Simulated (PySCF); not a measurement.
**What moves σ(F)?**

GIAO PBE0/pcSseg-1 on GFN2-xTB geometries (PySCF 2.14, gas phase, non-relativistic):

```tsv
SMILES	IAO charge (e) of F	σ(F) (ppm)
CN[SiH2]n1cncc1F	-0.251	328.8
C[SiH2]N[SiH2]n1cncc1F	-0.251	333.1
CN[SiH2]n1c(F)cnc1C	-0.254	325.0
CN[Si@H](N)n1cncc1F	-0.257	335.1
CN[SiH2][SiH2]n1cncc1F	-0.256	334.5
CN[SiH2]n1cnnc1F	-0.236	304.8
CN[SiH2]n1cncc1CF	-0.330	407.9
```

Problem. Fit σ(F) as a line in the IAO charge of F. How well does it hold?

Solution. σ = 65.0 − 1043.0 x, with x in e; correlation -0.99, rms deviation 4.1 ppm, largest 6.4 ppm at `CN[SiH2]n1cnnc1F`. A charge says how many electrons sit at the atom, not how easily they circulate, so such a line holds only within like compounds.

Problem. A further member, `Fc1cncn1[SiH2]N[SiH3]`, has x = -0.251. What does the line predict, and what does the calculation give?

Solution. The line gives 326.8 ppm; the calculation 333.6 ppm, a difference of 6.8 ppm, outside the usual scatter of the fit.

Time and hardware: 8 timed runs behind this (PBE0/pcSseg-1 NMR shielding; inputs of 16 to 20 atoms) took 26 to 58 s of wall time each (median 46 s), on one thread of AMD EPYC 7R43 or Arm Neoverse V1. The hosts were shared with other jobs, which can slow a run.
